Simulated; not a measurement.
C6H18MoN3O⁻, that is MoO(NMe2)3 with one electron more. Charge -1, multiplicity 3. Geometry r2SCAN-D4/def2-SVP, that of the neutral doublet.

```xyz
29

Mo   -0.1931    0.6177   -0.5502
O    -0.7964    1.8832   -1.5292
N     1.4287    1.0895    0.4435
C     1.8495    0.4575    1.6757
C     2.3869    2.0558   -0.0567
H     2.7953   -0.1067    1.5446
H     1.0811   -0.2453    2.0344
H     2.0245    1.2080    2.4746
H     2.0210    2.5232   -0.9836
H     2.5614    2.8637    0.6825
H     3.3691    1.5870   -0.2710
N     0.0179   -1.0806   -1.5045
C    -0.0170   -2.3881   -0.8847
C     0.3295   -1.1307   -2.9196
H    -0.7709   -3.0441   -1.3682
H    -0.2746   -2.3059    0.1828
H     0.9617   -2.9039   -0.9622
H     0.3277   -0.1197   -3.3551
H     1.3248   -1.5843   -3.1049
H    -0.4170   -1.7369   -3.4716
N    -1.4911    0.2053    0.8544
C    -2.6971   -0.5516    0.5739
C    -1.6502    1.0721    2.0080
H    -2.9650   -1.1983    1.4339
H    -2.5558   -1.1965   -0.3063
H    -3.5662    0.1093    0.3759
H    -0.7248    1.6354    2.2010
H    -2.4722    1.8041    1.8675
H    -1.8878    0.4806    2.9153
```

In the def2 sets Mo takes a core potential; there is no spin–orbit coupling. LC-ωPBE has ω = 0.4 bohr⁻¹. Single mean-field runs in def2-TZVP are fitted with def2-universal-jkfit. At PBE-D4/def2-TZVP, PBE0-D4/def2-TZVP the highest occupied level of the charge -1 triplet lies above zero (up to 2.69 eV). By energy differences it is unbound by 0.60 eV (vertical, to the charge 0 doublet, at PBE-D4/def2-TZVP) and held by the finite basis. At PBE0-D4/def2-TZVP a singlet of charge -1 lies 0.80 eV below the triplet, each at its own geometry.

Problem. Estimate the α-spin orbital energies around the gap (eV) with PBE-D4/def2-TZVP, PBE0-D4/def2-TZVP, LC-ωPBE/def2-TZVP.

Solution. 
```json
{"orbital": "HOMO−5", "PBE-D4/def2-TZVP": "-2.76", "PBE0-D4/def2-TZVP": "-3.91", "LC-ωPBE/def2-TZVP": "-6.54"}
{"orbital": "HOMO−4", "PBE-D4/def2-TZVP": "-1.58", "PBE0-D4/def2-TZVP": "-2.70", "LC-ωPBE/def2-TZVP": "-5.36"}
{"orbital": "HOMO−3", "PBE-D4/def2-TZVP": "-0.95", "PBE0-D4/def2-TZVP": "-2.02", "LC-ωPBE/def2-TZVP": "-4.64"}
{"orbital": "HOMO−2", "PBE-D4/def2-TZVP": "-0.89", "PBE0-D4/def2-TZVP": "-1.94", "LC-ωPBE/def2-TZVP": "-4.51"}
{"orbital": "HOMO−1", "PBE-D4/def2-TZVP": "1.10", "PBE0-D4/def2-TZVP": "0.01", "LC-ωPBE/def2-TZVP": "-2.57"}
{"orbital": "HOMO", "PBE-D4/def2-TZVP": "2.69", "PBE0-D4/def2-TZVP": "1.85", "LC-ωPBE/def2-TZVP": "-0.64"}
{"orbital": "LUMO", "PBE-D4/def2-TZVP": "3.11", "PBE0-D4/def2-TZVP": "3.90", "LC-ωPBE/def2-TZVP": "5.80"}
{"orbital": "LUMO+1", "PBE-D4/def2-TZVP": "3.38", "PBE0-D4/def2-TZVP": "4.23", "LC-ωPBE/def2-TZVP": "5.98"}
{"orbital": "LUMO+2", "PBE-D4/def2-TZVP": "3.45", "PBE0-D4/def2-TZVP": "4.29", "LC-ωPBE/def2-TZVP": "6.10"}
{"orbital": "LUMO+3", "PBE-D4/def2-TZVP": "3.57", "PBE0-D4/def2-TZVP": "4.44", "LC-ωPBE/def2-TZVP": "6.16"}
{"orbital": "LUMO+4", "PBE-D4/def2-TZVP": "4.09", "PBE0-D4/def2-TZVP": "5.19", "LC-ωPBE/def2-TZVP": "7.38"}
{"orbital": "LUMO+5", "PBE-D4/def2-TZVP": "4.26", "PBE0-D4/def2-TZVP": "5.38", "LC-ωPBE/def2-TZVP": "7.49"}
{"orbital": "β HOMO", "PBE-D4/def2-TZVP": "-0.62", "PBE0-D4/def2-TZVP": "-1.55", "LC-ωPBE/def2-TZVP": "-4.04"}
{"orbital": "β LUMO", "PBE-D4/def2-TZVP": "2.35", "PBE0-D4/def2-TZVP": "3.87", "LC-ωPBE/def2-TZVP": "5.77"}
```

Wall-clock times with 29 atoms in the input: LC-wPBE/def2-TZVP single point, 5.5 s; PBE-D4/def2-TZVP single point, 5.5 s; PBE0-D4/def2-TZVP single point, 7.5 s. They ran on one NVIDIA H100 GPU, with 2 threads of AMD EPYC 7R13. Launch command: `dft run in.yaml --threads 2 --pin off --events-out ev --progress --plain --max-ram 32768MiB --backend cuda --devices 0, --max-vram 18GiB`. This isn't a like-for-like benchmark. The hosts and some GPUs were shared, and the program was a development build.
